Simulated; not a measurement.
Reaction (ligand exchange at the Si–O bond): `CBO[SiH](O)F` + NH₃ → `CBO[SiH](N)F` + H₂O

Gas-phase electronic energies from the program, PBE0-D4/def2-TZVP geometries. CBS: MP2 limit from def2 TZ/QZ plus the TZ coupled-cluster correction, frozen cores. This one scheme is used for every species. DFT in def2-TZVPP. B3LYP here is the variant with VWN-RPA as its local correlation; programs differ in this. Each species was taken in one conformer, which may not be the lowest.

`CBO[SiH](O)F`:

Z-matrix (Å, degrees):
```
C
B 1 1.557
H 1 1.091 2 113.8
H 1 1.096 2 109.8 3 -122.3
H 1 1.096 2 110.0 3 122.6
O 2 1.360 1 120.6 3 0.1
H 2 1.207 1 121.3 3 -179.8
Si 6 1.635 2 133.2 1 178.8
O 8 1.619 6 110.4 2 131.8
F 8 1.589 6 105.8 2 -108.6
H 8 1.467 6 113.0 2 10.8
H 9 0.958 8 119.7 6 49.7
```

NH₃:

```xyz
4

N    -0.244    0.086    0.113
H     0.531    0.673    0.397
H    -0.016   -0.861    0.390
H    -0.271    0.101   -0.899
```

`CBO[SiH](N)F`:

Cartesian coordinates in Å:
```
C -1.295 1.986 0.888
B -1.058 0.490 0.523
O 0.166 0.062 0.119
Si 0.746 -1.418 -0.275
N 1.821 -1.184 -1.556
F 1.426 -1.990 1.051
H -1.657 2.063 1.919
H -0.407 2.611 0.779
H -2.100 2.400 0.270
H -1.952 -0.318 0.587
H -0.305 -2.387 -0.636
H 2.226 -1.958 -2.055
H 2.390 -0.356 -1.613
```

H₂O:

Cartesian coordinates in Å:
```
O -0.014 -0.383 -0.067
H -0.332 0.322 -0.636
H 0.345 0.062 0.703
```

```tsv
level	ΔE (kJ/mol)	difference from CCSD(T)/CBS
PBE-D4	43.0	-1.9
r2SCAN-D4	48.1	3.2
B3LYP-D4	46.5	1.6
B2PLYP	49.0	4.1
PBE	44.7	-0.2
r2SCAN	48.5	3.6
PBE0	44.8	-0.1
B3LYP	49.1	4.2
HF/def2-TZVPP	53.6	8.7
SCS-MP2/def2-TZVPP	48.4	3.5
CCSD/def2-TZVPP	48.0	3.1
CCSD(T)/def2-TZVPP	47.5	2.6
MP2/def2-QZVPP	45.2	0.3
SCS-MP2/def2-QZVPP	47.0	2.1
HF/CBS(def2)	53.7	8.8
MP2/CBS(def2)	44.1	-0.8
CCSD(T)/CBS	44.9	0
```

Largest T1 diagnostic among the species: 0.012.

In def2-TZVPP, CCSD(T) changes the Hartree–Fock value by −6.2 kJ/mol (the triples alone add −0.5 kJ/mol) and MP2 changes it by −7.0 kJ/mol.

CCSD(T)/CBS has its own doubt, a few kJ/mol and more with outer-core shells, so smaller differences from it don't rank the levels.

Wall times of runs on species here (3 to 13 atoms): PBE0-D4/def2-TZVPP single point (4 runs), 0.2 to 2.2 s each on 2 to 4 threads, plus one NVIDIA H100 GPU for one of the runs; r2SCAN-D4/def2-TZVPP single point (4 runs), 0.45 to 2.5 s each on 2 to 4 threads, plus one NVIDIA H100 GPU for one of the runs; PBE0-D4/def2-TZVP vibrational analysis (2 runs), 0.8 to 7.5 s each on 2 threads; PBE0-D4/def2-TZVP relaxation (4 runs), 0.8 to 44 s each on 2 to 4 threads, plus one NVIDIA H100 GPU for one of the runs. They ran on AMD EPYC 7R13 or AMD EPYC 9R45 (where recorded). Some hosts and some GPUs were shared, and the program was a development build.
